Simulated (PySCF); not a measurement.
A PySCF script (with the pyscf-properties extension) for the NMR shieldings of SMILES [H]/N=[CH]\[Ga@@H-]([N+]#C)[NH]C=O, C$_{3}$H$_{6}$GaN$_{3}$O, on a GFN2-xTB geometry:

```python
import basis_set_exchange as bse
import numpy as np
from pyscf import gto, dft
from pyscf.prop import nmr

atoms = """
C     2.324320   -0.920035   -0.082092
N     1.264191   -1.121596   -0.533357
Ga   -0.377645    0.077100   -0.776451
C     0.785723    1.577531    0.100646
N     1.943939    1.531966    0.543241
N    -1.515831   -1.135393    0.335502
C    -2.439778   -0.215561    0.385396
O    -2.198707    0.901167   -0.127552
H     3.311652   -1.235313    0.159873
H    -0.646021   -0.144055   -2.267423
H     0.282439    2.540064    0.191780
H     2.397850    0.572499    0.438030
H    -1.722272   -2.040445    0.739431
H    -3.410538   -0.388401    0.870810
"""
names = dict.fromkeys(["C", "N", "Ga", "O", "H"], "pcSseg-1")
basis = {el: gto.basis.parse(bse.get_basis(n, elements=[el], fmt="nwchem")) for el, n in names.items()}
mol = gto.M(atom=atoms, basis=basis, charge=0, verbose=0)
mf = dft.RKS(mol, xc="PBE0")
mf.grids.level = 2
mf.grids.alignment = dft.numint.BLKSIZE   # the property module wants whole blocks of grid points
mf.conv_tol = 1e-9
mf.kernel()

calc = nmr.RKS(mf)   # GIAO
C = mf.mo_coeff
Co = C[:, mf.mo_occ > 0]
resp = mf.gen_response(singlet=True, hermi=2)
def vind(x):   # induced exchange potential for any number of trial vectors
    d = np.einsum("pi,xij,qj->xpq", C, 2 * x.reshape(-1, C.shape[1], Co.shape[1]), Co, optimize=True)
    return np.einsum("xpq,pi,qj->xij", resp(d - d.transpose(0, 2, 1)), C, Co, optimize=True).ravel()
mo1, _ = nmr.rhf.solve_mo1(calc, with_cphf=vind)
sigma = calc.kernel(mo1)
for i, s in enumerate(sigma):   # ppm
    w = np.linalg.eigvalsh((s + s.T) / 2)
    print("%2d %-2s iso %8.1f  s11 %8.1f  s22 %8.1f  s33 %8.1f" % (i, mol.atom_pure_symbol(i), w.mean(), *w))
```

Problem. What does it print?

Solution. 
```
 0 C  iso     62.4  s11    -39.3  s22      9.3  s33    217.3
 1 N  iso    -13.6  s11   -214.8  s22     18.6  s33    155.6
 2 Ga iso   1475.0  s11   1196.9  s22   1497.3  s33   1730.8
 3 C  iso     13.8  s11   -127.9  s22     12.0  s33    157.3
 4 N  iso    -76.0  s11   -412.4  s22    -86.1  s33    270.6
 5 N  iso     97.2  s11    -51.3  s22    154.3  s33    188.5
 6 C  iso      9.6  s11    -66.7  s22     -4.1  s33     99.5
 7 O  iso     13.1  s11   -113.8  s22    -58.1  s33    211.1
 8 H  iso     25.6  s11     21.1  s22     23.1  s33     32.7
 9 H  iso     26.7  s11     19.6  s22     22.2  s33     38.4
10 H  iso     21.7  s11     17.6  s22     20.7  s33     26.9
11 H  iso     18.5  s11      8.1  s22     22.9  s33     24.6
12 H  iso     25.8  s11     22.3  s22     24.7  s33     30.4
13 H  iso     23.5  s11     20.2  s22     22.6  s33     27.8
```

These numbers come from an equivalent density-fitted implementation of the same equations, which agrees with the script to about 0.01 ppm for H and up to a few tenths of a ppm for heavy atoms, so last digits may differ.

Relativistic effects, spin–orbit coupling among them, are left out; they matter for Ga and for the light atoms bonded to it.

Size and cost of the density-fitted run: 190 basis functions, 55 s wall time on 1 thread of an Arm Neoverse N1, shared host; peak memory 0.98 GiB.
